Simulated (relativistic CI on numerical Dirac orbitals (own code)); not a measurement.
Sensitivity of the levels of Po⁴⁹⁺ to α

Method of calculation: Dirac-Coulomb-Breit CI, orbitals from a KLI potential per configuration, derivatives by finite differences, unscaled Slater integrals, QED left out (own radial code, finite nucleus).

Configurations in the expansion (outside the closed core [Ar] 3d10): 4s2 4p5, 4s 4p6, 4s2 4p4 4d, 4s2 4p4 4f, 4s 4p5 4d, 4s 4p5 4f. Double excitations out of closed p, d and f shells are left out; levels of such configurations are missing from the list, as are those of other unlisted configurations, and high levels can miss mixing partners.

With x = (α/α₀)² − 1 an excitation energy changes as ω = ω₀ + qx; K = 2q/ω₀ is the relative enhancement. Terms are leading LS components, so labels can repeat.

Lowest level 4s2 4p5 2P°_3/2.

```
            Level  ω₀ (cm⁻¹)   q (cm⁻¹)      K
  4s2 4p5 2P°_1/2    1488618  1.932e+06    2.6
4s2 4p4 4d 4D_3/2    1508278      82920   0.11
4s2 4p4 4d 4D_5/2    1536101      95260  0.124
4s2 4p4 4d 4P_1/2    1541376      98770  0.128
4s2 4p4 4d 2F_7/2    1555378      83290  0.107
4s2 4p4 4d 2D_3/2    1642045      92480  0.113
4s2 4p4 4d 2F_7/2    1825507     403500  0.442
4s2 4p4 4d 4F_9/2    1833943     401600  0.438
4s2 4p4 4d 2P_1/2    1871586     458300   0.49
4s2 4p4 4d 2D_5/2    1969180     407200  0.414
4s2 4p4 4d 2P_3/2    2026150     426700  0.421
4s2 4p4 4d 2D_5/2    2059585     434800  0.422
    4s 4p6 2S_1/2    2613865  2.098e+06   1.61
```

At this charge energies of transitions that change n are usually good to better than 1 %, and those within a shell (Δn = 0) to a few per cent.
